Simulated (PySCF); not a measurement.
PySCF was given this input:
```python
from pyscf import gto, scf, cc

mol = gto.M(
    atom='''
N     0.000000    0.000000    0.000000
''',
    basis='def2-sv(p)',
    charge=1,
    spin=2,
    verbose=4,
)

mf = scf.UHF(mol)
mf.kernel()

mycc = cc.CCSD(mf)
mycc.diis_space = 3
mycc.kernel()
et = mycc.ccsd_t()
print('E(CCSD(T)) = %.10f' % (mycc.e_tot + et))
```

Task: What does this run give for the MP2 correlation energy, number of basis functions, SCF-reference <S^2>, coupled-cluster correlation energy (without the perturbative part)?

Result: 
```json
{
  "MP2 correlation energy": "-0.0559 Eh",
  "number_of_basis_functions": "14",
  "SCF-reference <S^2>": "2.006",
  "coupled-cluster correlation energy (without the perturbative part)": "-0.0770 Eh"
}
```

These values belong to the state on which the SCF converged, which isn't shown to be the lowest.
